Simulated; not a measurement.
Saddle point of C₂H₈Cl₃Si₂, doublet (SiCl₃ ([Cl][Si]([Cl])[Cl]) + C₂H₈Si (C[SiH2]C) → SiHCl₃ ([Cl][SiH]([Cl])[Cl]) + C₂H₇Si ([CH3][SiH][CH3]); bonds formed: H1–Si5; bonds broken: H1–Si2), PBE0-D4/def2-TZVP structure:

```csv
atom,x (Å),y (Å),z (Å)
H1,0.9560,0.0440,0.8830
Si2,-0.2492,-1.1185,-0.0699
C3,0.1928,-0.8066,-1.8600
C4,-1.9257,-0.4331,0.3964
Si5,1.6138,1.4889,1.3053
Cl6,0.0913,2.6383,2.0585
Cl7,2.2679,2.3646,-0.4299
Cl8,3.1557,1.4757,2.6546
H9,-0.1284,-2.5633,0.2835
H10,-0.5342,-1.2794,-2.5276
H11,0.2030,0.2650,-2.0734
H12,1.1807,-1.2074,-2.0961
H13,-1.9615,0.6464,0.2300
H14,-2.7156,-0.8956,-0.2039
H15,-2.1467,-0.6192,1.4494
```

Energies are electronic, without zero-point energy. Barriers and step energies count from the start structure reached by relaxing down the imaginary mode; all methods use the PBE0-D4 structures, on which another method's saddle can fall below an end. Computed with an electronic-structure code (basis: def2-TZVPP, with def2-QZVPP for the basis limit); correlated methods freeze the cores; orbitals are unrestricted. B3LYP uses VWN-RPA correlation. Extrapolation: Hartree–Fock as exp(−7.88 √X), correlation as X^−2.97.

```csv
method,barrier (eV),step energy (eV)
SPW92,0.148,0.158
PBE-D4,0.206,0.127
BLYP-D4,0.263,0.161
r2SCAN-D4,0.303,0.094
B97M-V,0.272,0.123
PBE0-D4,0.284,0.070
B3LYP-D4,0.325,0.114
r2SCAN0-D4,?,0.064
BHLYP-D4,0.432,0.058
CAM-B3LYP-D4,0.387,0.083
wB97X-V,0.402,0.062
wB97M-V,0.427,0.091
B2PLYP,?,0.093
PBE-QIDH,?,0.031
RPA on PBE,0.465,0.059
HF,0.714,-0.011
MP2,0.475,0.020
CCSD,0.480,0.021
CCSD(T),0.446,0.037
```

Fill in the withheld barriers. (To be estimated.)

The calculation gives: B2PLYP 0.397; PBE-QIDH 0.393; r2SCAN0-D4 0.360 eV. Each is the energy of the saddle less that of the start structure, by the same method.

For comparison, the barrier by CCSD(T) at an estimated basis limit (MP2 extrapolated from triple and quadruple zeta, plus CCSD(T) − MP2 in triple zeta) is 0.426 eV.

The T1 diagnostic stays at or below 0.012. ⟨S²⟩ of the unrestricted Hartree–Fock references: 0.75 to 0.77 (a pure state has 0.75).

Radical steps of this kind take place in plasma deposition and etching.

Labels in which every atom is bracketed show which atoms are joined, not bond orders.

For scale, one of the runs: CCSD(T)/def2-TZVPP, 384 basis functions, launched by `dft run in.yaml --threads 4 --pin off --events-out ev --progress --plain --max-ram 66560MiB --backend cuda --devices 0, --max-vram 37GiB`. Hardware: 4 CPU threads of an AMD EPYC 7R13 and a share of one NVIDIA H100, shared host. Wall time 77 s; peak host memory 1.6 GiB.
